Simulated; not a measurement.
Values are calculated unless marked as measured or tabulated.
Species: Fl. Configuration: [Rn] 5f14 6d10 7s2 7p2 (a chosen configuration; the ground configuration is not known).

Code: a radial shooting solver on a logarithmic mesh with Libxc functionals. Model: scalar-relativistic Kohn-Sham, PBEsol, spin-unpolarised, spherical densities, finite nucleus; Fermi nuclear charge, rms radius 6.1 fm (estimated from 0.836 A^(1/3) + 0.57 fm).

Energy parts (Ry):
part                        energy
total                  -98439.8497
kinetic                132400.3308
electron-nucleus      -264255.3489
Hartree                 34806.6359
exchange-correlation    -1391.4675

Orbitals (lengths in bohr, moments of r in powers of bohr; <r^-3> diverges for s and p1/2; r(max) is where P^2 peaks; r(90%) holds 90 % of the orbital's charge):
1s: occ. 2; eigenvalue (Ry) -14829.43; r(90%) 0.0182; <r> 0.009471; r(max) 0.005010
2s: occ. 2; eigenvalue (Ry) -3046.450; r(90%) 0.0632; <r> 0.03980; r(max) 0.03308
2p: occ. 6; eigenvalue (Ry) -2258.534; r(90%) 0.0669; <r> 0.04060; r(max) 0.03108; <r^-3> 126700
3s: occ. 2; eigenvalue (Ry) -820.2154; r(90%) 0.154; <r> 0.1042; r(max) 0.09618
3p: occ. 6; eigenvalue (Ry) -610.5966; r(90%) 0.172; <r> 0.1145; r(max) 0.1054; <r^-3> 33610
3d: occ. 10; eigenvalue (Ry) -488.0343; r(90%) 0.164; <r> 0.1059; r(max) 0.08758; <r^-3> 2866
4s: occ. 2; eigenvalue (Ry) -236.4793; r(90%) 0.318; <r> 0.2222; r(max) 0.2134
4p: occ. 6; eigenvalue (Ry) -168.7168; r(90%) 0.362; <r> 0.2511; r(max) 0.2407; <r^-3> 9834
4d: occ. 10; eigenvalue (Ry) -122.1406; r(90%) 0.382; <r> 0.2595; r(max) 0.2436; <r^-3> 793.0
4f: occ. 14; eigenvalue (Ry) -79.54921; r(90%) 0.373; <r> 0.2458; r(max) 0.2049; <r^-3> 186.1
5s: occ. 2; eigenvalue (Ry) -62.54069; r(90%) 0.614; <r> 0.4370; r(max) 0.4242
5p: occ. 6; eigenvalue (Ry) -39.86067; r(90%) 0.719; <r> 0.5083; r(max) 0.4888; <r^-3> 2853
5d: occ. 10; eigenvalue (Ry) -22.77733; r(90%) 0.822; <r> 0.5720; r(max) 0.5370; <r^-3> 204.4
5f: occ. 14; eigenvalue (Ry) -7.23469; r(90%) 1.01; <r> 0.6726; r(max) 0.5883; <r^-3> 35.86
6s: occ. 2; eigenvalue (Ry) -11.94628; r(90%) 1.24; <r> 0.8825; r(max) 0.8344
6p: occ. 6; eigenvalue (Ry) -5.70331; r(90%) 1.57; <r> 1.105; r(max) 1.015; <r^-3> 598.0
6d: occ. 10; eigenvalue (Ry) -1.26365; r(90%) 2.30; <r> 1.545; r(max) 1.294; <r^-3> 26.24
7s: occ. 2; eigenvalue (Ry) -1.14142; r(90%) 3.14; <r> 2.166; r(max) 1.884
7p: occ. 2; eigenvalue (Ry) -0.23837; r(90%) 5.47; <r> 3.581; r(max) 2.831; <r^-3> 40.66

The highest occupied level is 7p at -3.243 eV. The electron density at the nucleus is 4.88e+07 e/bohr^3 (large components only). Summed over all electrons, <r^2> = 93.56 bohr^2, which gives a Langevin (diamagnetic) susceptibility term of -74.1 x 10^-6 cm^3/mol. The density falls to 0.001 e/bohr^3 at r = 4.84 bohr.

Run on one thread of a shared host, so times are rough (Arm Neoverse V2): 0.19 s of CPU time, 0.19 s wall, 15 iterations on 2440 mesh points.
